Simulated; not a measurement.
# Which is lower?

The two ends of one reaction step of CH$_{8}$NOSi, doublet (PBE0-D4/def2-TZVP).

A:

```tsv
atom	x (Å)	y (Å)	z (Å)
H1	0.6127	2.0952	-0.1309
Si2	1.4530	0.9804	0.4112
N3	1.5729	-0.4192	-0.5690
O4	-1.3639	-1.4549	-0.8071
C5	-2.0739	-0.6885	0.0586
H6	0.8410	0.5970	1.7130
H7	2.8189	1.5234	0.6292
H8	0.7417	-0.9679	-0.7472
H9	2.1866	-0.4138	-1.3675
H10	-2.1144	0.3183	-0.4041
H11	-1.5636	-0.5469	1.0227
H12	-3.1113	-1.0233	0.1910
```

B:

```csv
atom,x (Å),y (Å),z (Å)
H1,-0.8918,-1.0903,1.2526
Si2,1.7034,1.2585,0.0582
N3,1.6950,-0.3409,-0.5647
O4,-1.0571,-1.2001,0.3129
C5,-1.9794,-0.2112,-0.1023
H6,1.0105,1.2112,1.3846
H7,3.1211,1.6947,0.2416
H8,0.8324,-0.8706,-0.5061
H9,2.2461,-0.5859,-1.3710
H10,-2.1569,-0.3678,-1.1663
H11,-1.5874,0.8029,0.0367
H12,-2.9359,-0.3004,0.4240
```

Program: an electronic-structure code. Basis: def2-TZVPP. Cores are frozen in the correlated methods; orbitals are unrestricted. B3LYP uses VWN-RPA correlation.

Which structure is lower at CCSD(T), and by how much? (An estimate is asked for; the value comes from the calculation.)

The calculation gives: B, by 0.773 eV (electronic energy, against the other). By their contacts, A is a complex of SiNH₅ ([NH2][SiH3]) + CH₃O ([CH3][O]) and B is a complex of SiNH₄ ([NH2][SiH2]) + CH₄O ([CH3][OH]).

All methods give the same order:

| method | E(B) − E(A) (eV) |
| --- | --- |
| SPW92 | -1.044 |
| PBE-D4 | -0.825 |
| BLYP-D4 | -0.707 |
| r2SCAN-D4 | -0.724 |
| B97M-V | -0.631 |
| PBE0-D4 | -0.770 |
| B3LYP-D4 | -0.695 |
| r2SCAN0-D4 | -0.676 |
| BHLYP-D4 | -0.535 |
| CAM-B3LYP-D4 | -0.701 |
| wB97X-V | -0.649 |
| wB97M-V | -0.691 |
| B2PLYP | -0.757 |
| PBE-QIDH | -0.802 |
| RPA on PBE | -0.785 |
| HF | -0.113 |
| MP2 | -1.070 |
| CCSD | -0.709 |
| CCSD(T) | -0.773 |

The T1 diagnostic stays at or below 0.016. ⟨S²⟩ of the unrestricted Hartree–Fock references: 0.76 (a pure state has 0.75).

Labels in which every atom is bracketed show which atoms are joined, not bond orders.

For scale, one of the runs: CCSD(T)/def2-TZVPP, 247 basis functions, launched by `dft run in.yaml --threads 8 --pin off --events-out ev --progress --plain --max-ram 19148MiB`. The run took 3.5 min on 8 CPU threads of an AMD EPYC 7B13 (shared host), with 14 GiB of host memory at its peak.
